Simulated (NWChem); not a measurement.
|  | SMILES | formula | geometry optimised at |
|---|---|---|---|
| A | [F][Y]([F])[F] | YF3 | PBE0/def2-SVP |
| B | [Cl][Au]<-[C-]#[O+] | CAuClO | PBE0/def2-SVP |
| C | [O+]#[C-]->[AuH] | CHAuO | PBE0/def2-SVP |
| D | [O+]#[C-]->[Au][I] | CAuIO | PBE0/def2-SVP |

Problem. Rank by lowest singlet excitation energy, lowest first, as NWChem gives it at CAM-B3LYP/def2-SVPD, TDA; def2 core potentials past Kr.

Solution. D (4.25 eV), C (4.61 eV), B (5.08 eV), A (6.94 eV)
